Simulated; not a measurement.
Am, configuration [Rn] 5f7 7s2.

Calculated with a radial shooting solver on a logarithmic mesh with Libxc functionals: non-relativistic Kohn-Sham, exchange-only PBE, spin-polarised, spherical densities, point nucleus; open shells are filled with parallel spins first (spin-orbit coupling, left out, can overturn this in heavy ions); relativity is left out, which matters for an element this heavy.

Energy parts (hartree):
total: -27694.3575
kinetic: 27694.3575
electron-nucleus: -65721.1330
Hartree: 10785.6410
exchange: -453.2230

Orbitals (lengths in bohr, moments of r in powers of bohr; r(max) is where P^2 peaks):
orbital  occ.  eigenvalue (hartree)   r(max)      <r^2>
1s up       1             -3946.158  0.01057  0.0003383
1s down     1             -3946.158  0.01057  0.0003383
2s up       1             -688.7049  0.05713   0.005182
2s down     1             -688.7023  0.05713   0.005182
2p up       3             -667.0650  0.04419   0.003801
2p down     3             -667.0637  0.04419   0.003801
3s up       1             -175.2043   0.1541    0.03107
3s down     1             -175.1642   0.1541    0.03107
3p up       3             -164.5429   0.1443    0.02830
3p down     3             -164.5062   0.1443    0.02830
3d up       5             -144.6228   0.1123    0.02134
3d down     5             -144.5960   0.1123    0.02134
4s up       1             -44.74549   0.3347     0.1382
4s down     1             -44.73028   0.3347     0.1381
4p up       3             -39.76959   0.3310     0.1382
4p down     3             -39.75323   0.3311     0.1381
4d up       5             -30.47769   0.3180     0.1361
4d down     5             -30.45780   0.3180     0.1360
4f up       7             -17.56023   0.2680     0.1257
4f down     7             -17.52859   0.2682     0.1255
5s up       1              -9.67915   0.6834     0.5768
5s down     1              -9.53206   0.6818     0.5731
5p up       3              -7.71866   0.7027     0.6268
5p down     3              -7.56363   0.7008     0.6224
5d up       5              -4.27548   0.7508     0.7746
5d down     5              -4.10494   0.7477     0.7695
5f up       7              -0.36355   0.9126      1.732
5f down     0              -0.19547   0.9092      1.974
6s up       1              -1.32568    1.469      2.936
6s down     1              -1.20263    1.489      3.082
6p up       3              -0.78821    1.612      3.800
6p down     3              -0.69181    1.647      4.081
7s up       1              -0.10217    4.034      26.52
7s down     1              -0.09372    4.229      29.20

The highest occupied level is 7s down at -2.550 eV. The configuration is held as typed, so some empty levels lie below it. Spin moment in Bohr magnetons: 7.

Timing: the calculation behind this needed 0.26 s (wall time) on one thread (processor not recorded).
